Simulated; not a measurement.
Ideal-gas functions of GaH$_{5}$O$_{2}$Si (`O[SiH2][GaH][OH]`) at 500 K and 1 bar, from a frequency run at PBE0-D4/def2-TZVP.

Molar mass 134.85 g/mol, point group Cs (symmetry number 1), electronic degeneracy 1, moments of inertia 81.683, 218.3, 294.213 u Å². Harmonic wavenumbers (cm⁻¹, unscaled): 62, 101, 224, 317, 346, 419, 463, 512, 582, 653, 730, 777, 825, 881, 963, 1012, 1965, 2199, 2201, 3808, 3908.

Use S(trans) = R[1.5 ln M + 2.5 ln T − 1.1517]; rotational temperatures θ = 24.2544 K / I; S(rot) = R[ln(√π/σ · √(T³/θAθBθC)) + 1.5]; for each mode x = 1.438777 ν̃/T, S = R[x/(eˣ − 1) − ln(1 − e⁻ˣ)] and H = RT x/(eˣ − 1); 1 cm⁻¹ = 0.0119627 kJ/mol; R = 8.31446 J/(mol·K).

Q: By hand: the entropy, in J/(mol·K).

A: Translation 180.8. Rotation: θ = 0.2969, 0.1111, 0.0824 K, giving 119.3. Vibration, mode by mode: 22.66, 18.62, 12.11, 9.36, 8.69, 7.25, 6.52, 5.81, 4.94, 4.19, 3.52, 3.17, 2.84, 2.50, 2.08, 1.86, 0.19, 0.11, 0.11, 0.00, 0.00, in all 116.5. Electronic 0.0. Sum 416.6 J/(mol·K).

Q: By hand: H − E and G − E in kJ/mol, counted from the electronic energy.

A: Zero-point energy ½ × 22948 × 0.0119627 = 137.3; thermal vibration 30.2; translation, rotation and pV give 4 RT = 16.6. H − E = 184.1 kJ/mol, and G − E = 184.1 − 500 × 416.6/1000 = -24.2 kJ/mol.

Vibration gives 28 % of the entropy, 41.3 J/(mol·K) of it from the modes under 150 cm⁻¹: soft modes count most, and the harmonic formula is weakest for them. The sum counts one conformer and one mirror image; others add a mixing term.

Wall times of runs on this molecule (9 atoms): PBE0-D4/def2-TZVP relaxation, 23 s; PBE0-D4/def2-TZVP vibrational analysis, 47 s. They ran on one NVIDIA H100 GPU, with 2 threads of AMD EPYC 7R13. The hosts and some GPUs were shared, and the program was a development build.
